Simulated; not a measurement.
Stepwise reaction of `C[Si](C)([SeH])[SeH]` with hydrogen fluoride, as a gas-phase model of exchange steps in deposition or etching. ΔE in kJ/mol.

Gas-phase electronic energies from the program, PBE0-D4/def2-TZVP geometries. CCSD(T)/CBS is the MP2 limit (def2-TZVPP, def2-QZVPP) plus CCSD(T) − MP2 in def2-TZVPP, frozen cores. This one scheme is used for every species. Functionals use def2-TZVPP. B3LYP here is the variant with VWN-RPA as its local correlation; programs differ in this. For Se outer-core shells are correlated without core-valence functions, which leaves a few kJ/mol of doubt a bond. Scalar relativity is left out up to krypton. Each species was taken in one conformer, which may not be the lowest.

| step | reaction | PBE-D4 | B3LYP-D4 | ωB97M-V | CCSD(T)/CBS |
| --- | --- | --- | --- | --- | --- |
| 2 | `C[Si](C)(F)[SeH]` + H–F → `C[Si](C)(F)F` + H₂Se | -84.5 | -99.2 | -99.6 | -91.6 |

Task: Give the row of step 1, `C[Si](C)([SeH])[SeH]` + H–F → `C[Si](C)(F)[SeH]` + H₂Se. (An estimate is asked.)

Result: Computed: 
| step | reaction | PBE-D4 | B3LYP-D4 | ωB97M-V | CCSD(T)/CBS |
| --- | --- | --- | --- | --- | --- |
| 1 | `C[Si](C)([SeH])[SeH]` + H–F → `C[Si](C)(F)[SeH]` + H₂Se | -61.1 | -75.8 | -77.2 | -65.9 |

Task: By hand: ΔE of the 2 steps together at CCSD(T)/CBS.

Result: (-65.9) + (-91.6) = -157.5 kJ/mol, or -78.8 kJ/mol a step.

In ΔE each step is lower than the one before. All are downhill at CCSD(T)/CBS. PBE-D4 differs from CCSD(T)/CBS by 4.8 to 7.1 kJ/mol a step. Isolated molecules leave out the surface, adducts and barriers. Largest T1 diagnostic: 0.011.

Wall-clock times of runs on species here (2 to 13 atoms): PBE-D4/def2-TZVPP single point (5 runs), 0.2 to 3.3 s each on 2 to 4 threads, plus one NVIDIA H100 GPU for 2 of the runs; PBE0-D4/def2-TZVP vibrational analysis (4 runs), 1.2 s to 2.4 min each on 2 to 4 threads, plus one NVIDIA H100 GPU for one of the runs. They ran on AMD EPYC 7R13 or Arm Neoverse V2 (where recorded). Some hosts and some GPUs were shared with other jobs. The program was a development build.
